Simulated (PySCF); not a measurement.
A mixed set of molecules.

All values: CAM-B3LYP/def2-SVPD (PySCF) at PBE0-D3(BJ)/def2-SVP geometries, gas phase, one conformer each. Core orbitals are frozen in the response; Δα² is half the sum of the squared differences of the principal polarisabilities. The calculation is non-relativistic, for gallium too.

Question: Rank by mean static polarisability, highest first.
A. `[H][Ni+]1234(<-[PH3])<-[cH]5[cH]->1[cH]->2[cH-]->3[cH]->45`
B. `C[O](C)->[Ga]([Cl])([Cl])[Cl]`
C. `CC(C)S(C)(=O)=O`
D. `O=c1ccsc(O)c1`

Answer: A (15.95 Å³), B (14.31 Å³), D (12.69 Å³), C (11.29 Å³).

Question: Rank by dipole moment, lowest first.
A. `[O:1]=[c:2]1[cH:3][cH:4][s:5][c:6]([OH:7])[cH:8]1` with S5–C6–O7–H 180°
B. `[H][Ni+]1234(<-[PH3])<-[cH]5[cH]->1[cH]->2[cH-]->3[cH]->45` (NiCpH(PH3))
C. `[CH3:1][CH:2]([CH3:3])[S:4]([CH3:5])(=[O:6])=[O:7]` with C1–C2–S4–C5 171°
D. `C[O](C)->[Ga]([Cl])([Cl])[Cl]` (Ga(OMe2)Cl3)

Answer: B (2.41 D), A (3.37 D), C (4.83 D), D (5.72 D).

Question: Rank by HOMO energy, highest first.
A. `c1(=O)ccsc(O)c1`
B. `C[O](C)->[Ga]([Cl])([Cl])[Cl]`
C. `CC(C)S(C)(=O)=O`
D. `[H][Ni+]1234(<-[PH3])<-[cH]5[cH]->1[cH]->2[cH-]->3[cH]->45`

Answer: D (-6.82 eV), A (-8.23 eV), C (-9.58 eV), B (-10.14 eV).

All values together:

```tsv
SMILES	formula	μ (D)	HOMO (eV)	LUMO (eV)	α (Å³)	Δα (Å³)	electrons	α per electron (Å³)	ΔSCF removal energy (eV)
[H][Ni+]1234(<-[PH3])<-[cH]5[cH]->1[cH]->2[cH-]->3[cH]->45	C5H9NiP	2.41	-6.82	0.01	15.95	5.73	82	0.194	7.12
O=c1ccsc(O)c1	C5H4O2S	3.37	-8.23	-0.49	12.69	8.68	66	0.192	–
CC(C)S(C)(=O)=O	C4H10O2S	4.83	-9.58	0.78	11.29	1.94	66	0.171	10.36
C[O](C)->[Ga]([Cl])([Cl])[Cl]	C2H6Cl3GaO	5.72	-10.14	-0.03	14.31	1.38	108	0.132	11.04
```

Conformers: `[H][Ni+]1234(<-[PH3])<-[cH]5[cH]->1[cH]->2[cH-]->3[cH]->45` (singlet state); `[O:1]=[c:2]1[cH:3][cH:4][s:5][c:6]([OH:7])[cH:8]1` with S5–C6–O7–H 180°; `[CH3:1][CH:2]([CH3:3])[S:4]([CH3:5])(=[O:6])=[O:7]` with C1–C2–S4–C5 171°.

A dash marks a removal energy that wasn't run or isn't settled.

Timing: 4 timed runs behind this (TDDFT CAM-B3LYP/def2-SVPD; inputs of 12 to 17 atoms) took 34 s to 7 min of wall time each, on one thread of AMD EPYC 9B45 or Arm Neoverse V1 (where recorded). Some hosts were shared, so the times are rough.
